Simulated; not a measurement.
`[CH3][Zn][CH2][CH2][GeH3]` + H₂S → `[CH3][Zn][CH2]S` + `[CH3][GeH3]`  (substitution at a C–C bond)

Gas-phase electronic energies from the program, PBE0-D4/def2-TZVP geometries. CCSD(T)/CBS adds triple-zeta CCSD(T) − MP2 to the extrapolated MP2 energy (def2 sets, frozen cores). This one scheme is used for every species. Functionals use def2-TZVPP. B3LYP here is the variant with VWN-RPA as its local correlation; programs differ in this. For Ge outer-core shells are correlated without core-valence functions, which leaves a few kJ/mol of doubt a bond. Scalar relativity is left out up to krypton. One conformer a species, not always the lowest.

`[CH3][Zn][CH2][CH2][GeH3]`:

```xyz
15

C     1.947   -2.352    0.330
Zn    0.348   -1.257    0.468
C    -1.295   -0.193    0.621
C    -1.515    0.845   -0.482
Ge   -0.037    2.124   -0.568
H     2.824   -1.804    0.685
H     1.858   -3.265    0.925
H     2.132   -2.644   -0.707
H    -1.280    0.300    1.601
H    -2.143   -0.889    0.658
H    -2.445    1.407   -0.340
H    -1.588    0.374   -1.467
H     1.276    1.322   -0.756
H    -0.167    3.130   -1.726
H     0.085    2.902    0.757
```

H₂S:

Cartesian coordinates in Å:
```
S -0.467 0.388 0.123
H 0.556 -0.093 0.845
H -0.088 -0.295 -0.968
```

`[CH3][Zn][CH2]S`:

Cartesian coordinates in Å:
```
C 1.657 -0.707 -1.196
Zn 0.067 0.064 -0.401
C -1.491 0.824 0.494
S -1.270 0.687 2.296
H 1.541 -1.784 -1.340
H 1.863 -0.257 -2.170
H 2.529 -0.543 -0.557
H -2.461 0.421 0.200
H -1.520 1.901 0.306
H -0.914 -0.606 2.369
```

`[CH3][GeH3]`:

Z-matrix (Å, degrees):
```
C
Ge 1 1.953
H 1 1.091 2 110.3
H 1 1.090 2 110.3 3 120.0
H 1 1.090 2 110.3 3 -120.0
H 2 1.539 1 110.4 3 -59.8
H 2 1.539 1 110.4 3 60.2
H 2 1.539 1 110.4 3 -179.8
```

```
         level  ΔE (kJ/mol)
         B3LYP        -14.8
MP2/def2-TZVPP         -3.5
```

**Question.** What does CCSD(T)/CBS give? (Estimate.)

**Answer.** The program gave: -4.9 kJ/mol. The listed levels differ from it by -9.9, 1.4 kJ/mol.

Largest T1 diagnostic among the species: 0.013.

In def2-TZVPP, CCSD(T) changes the Hartree–Fock value by +14.5 kJ/mol (the triples alone add +0.9 kJ/mol) and MP2 changes it by +13.7 kJ/mol. The D4 term adds +6.4 kJ/mol with B3LYP and +3.9 kJ/mol with PBE0; it sums over pairs of atoms, weighted by their polarisabilities, and B3LYP, whose exchange is more repulsive, gets the larger term.

CCSD(T)/CBS has its own doubt, a few kJ/mol and more with outer-core shells, so smaller differences from it don't rank the levels.

Wall-clock times of runs on species here (3 to 15 atoms): PBE0-D4/def2-TZVPP single point (4 runs), 0.25 to 5.5 s each on 2 to 4 threads, plus one NVIDIA H100 GPU for one of the runs; PBE0-D4/def2-TZVP relaxation (4 runs), 0.6 to 27 s each on 2 to 4 threads, plus one NVIDIA H100 GPU for one of the runs; CCSD(T)/def2-TZVPP single point (2 runs), 0.3 to 32 s each on 2 threads; PBE0-D4/def2-TZVP vibrational analysis (3 runs), 2.9 s to 3.3 min each on 2 threads, plus one NVIDIA H100 GPU for one of the runs. They ran on AMD EPYC 7B13 or AMD EPYC 7R13 (where recorded). Some hosts and some GPUs were shared, so the times are rough. The program was a development build.
